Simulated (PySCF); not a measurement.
How methods differ on the ionisation energy of Lr⁹²⁺

Lr⁹²⁺ [Ne] 3s1 (2S) → Lr⁹³⁺ [Ne] (1S), as a difference of total energies. All numbers are calculated (PySCF 2.14, the spin-free X2C one-electron Hamiltonian (Gaussian nucleus), in an uncontracted even-tempered set (16 s from 38 bohr⁻², ratio 2.5; 13 p from 49 bohr⁻², ratio 2.5; 4 d from 180 bohr⁻², ratio 2.7; 4 f from 260 bohr⁻², ratio 2.7)). Correlated levels: outer shells: 1s2 frozen; virtual orbitals above 40 to 60 times the deepest correlated orbital energy dropped. The calculations carry no spin-orbit coupling.

| method | ionisation energy (eV) |
| --- | --- |
| UHF | 16275.1 |
| MP2 (outer shells) | 16276.1 |
| SCS-MP2 (outer shells) | 16275.9 |
| CCSD (outer shells) | 16276.1 |
| CCSD(T) (outer shells) | 16276.1 |

Breit and QED terms and the two-electron picture change are absent.

For comparison: 16200 ± 400 eV (theoretical estimate listed by NIST; NIST Atomic Spectra Database, ionization energies).
